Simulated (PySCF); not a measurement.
C6H13 (SMILES [CH2]CCCCC), doublet, geometry from GFN2-xTB; CCSD/STO-3G (PySCF).

A correct input:

Here is a job for PySCF.
```python
from pyscf import gto, scf, cc

mol = gto.Mole()
mol.atom = '''
    C    -2.98430396   -0.66041146   -0.04973240
    C    -1.58600614   -0.51915247    0.38081968
    C    -0.85691671    0.60359329   -0.40073596
    C     0.57074552    0.84124676    0.08712427
    C     1.52002337   -0.31817981   -0.20726247
    C     2.95401446    0.02034191    0.18271071
    H    -3.22259204   -1.20158113   -0.94514443
    H    -3.76064498   -0.08153014    0.41167488
    H    -1.53785710   -0.27248627    1.44434508
    H    -1.04629639   -1.45351122    0.20928618
    H    -0.84553535    0.34537543   -1.46144559
    H    -1.43041506    1.52616864   -0.28778204
    H     0.55920612    1.03502542    1.16245642
    H     0.95525016    1.73927111   -0.40434564
    H     1.48038554   -0.55392746   -1.27334677
    H     1.20274833   -1.20545720    0.34319572
    H     3.61586505   -0.81709521   -0.02581457
    H     3.01601134    0.25037650    1.24428674
    H     3.30853527    0.88474228   -0.37490878
'''
mol.basis = 'sto-3g'
mol.spin = 1
mol.verbose = 4
mol.build()

mf = scf.UHF(mol)
mf.kernel()

mycc = cc.CCSD(mf)
mycc.kernel()
print('E(CCSD) = %.10f' % mycc.e_tot)
mf.analyze()
```

It converges to -232.37161 Eh.

Edit:
```diff
 mol.spin = 1
+mol.max_memory = 4
 mol.build()
```

Q: What happens when this is run?

A: max_memory was typed in GB, but PySCF reads MB. The program accepts it and gives the same energy as the correct input, -232.37161 Eh, so here the slip does no harm.

Edit:
```diff
 mol.atom = '''
-    C    -2.98430396   -0.66041146   -0.04973240
-    C    -1.58600614   -0.51915247    0.38081968
-    C    -0.85691671    0.60359329   -0.40073596
-    C     0.57074552    0.84124676    0.08712427
-    C     1.52002337   -0.31817981   -0.20726247
-    C     2.95401446    0.02034191    0.18271071
-    H    -3.22259204   -1.20158113   -0.94514443
-    H    -3.76064498   -0.08153014    0.41167488
-    H    -1.53785710   -0.27248627    1.44434508
-    H    -1.04629639   -1.45351122    0.20928618
-    H    -0.84553535    0.34537543   -1.46144559
-    H    -1.43041506    1.52616864   -0.28778204
-    H     0.55920612    1.03502542    1.16245642
-    H     0.95525016    1.73927111   -0.40434564
-    H     1.48038554   -0.55392746   -1.27334677
-    H     1.20274833   -1.20545720    0.34319572
-    H     3.61586505   -0.81709521   -0.02581457
-    H     3.01601134    0.25037650    1.24428674
-    H     3.30853527    0.88474228   -0.37490878
+C    -5.63951716   -1.24799679   -0.09398062
+C    -2.99711724   -0.98105599    0.71964490
+C    -1.61933789    1.14062601   -0.75728121
+C     1.07855272    1.58972598    0.16464101
+C     2.87242787   -0.60127270   -0.39166930
+C     5.58227830    0.03844064    0.34527320
+H    -6.08981637   -2.27065925   -1.78606412
+H    -7.10658906   -0.15406964    0.77795278
+H    -2.90612874   -0.51492442    2.72941663
+H    -1.97721362   -2.74673812    0.39549356
+H    -1.59783024    0.65266497   -2.76173191
+H    -2.70309271    2.88404075   -0.54382924
+H     1.05674641    1.95591458    2.19672427
+H     1.80516118    3.28674605   -0.76410252
+H     2.79752323   -1.04677119   -2.40627666
+H     2.27286494   -2.27798396    0.64854592
+H     6.83299465   -1.54408616   -0.04878247
+H     5.69943542    0.47314301    2.35136116
+H     6.25222553    1.67192060   -0.70847492
 '''
```

Q: What happens when this is run?

A: Coordinates in bohr were typed where the program reads ångström. The run doesn't converge: `UCCSD not converged`.

Edit:
```diff
 '''
-mol.basis = 'sto-3g'
+mol.basis = 'stoo-3g'
 mol.spin = 1
```

Q: What happens when this is run?

A: The basis name is misspelt as stoo-3g. The program stops before any SCF cycle: `pyscf.lib.exceptions.BasisNotFoundError: stoo-3g`.

Edit:
```diff
 mf = scf.UHF(mol)
+mf.max_cycle = 2
 mf.kernel()
```

Q: What happens when this is run?

A: The correlated step ran on an unconverged SCF. The run doesn't converge: `SCF not converged.`.
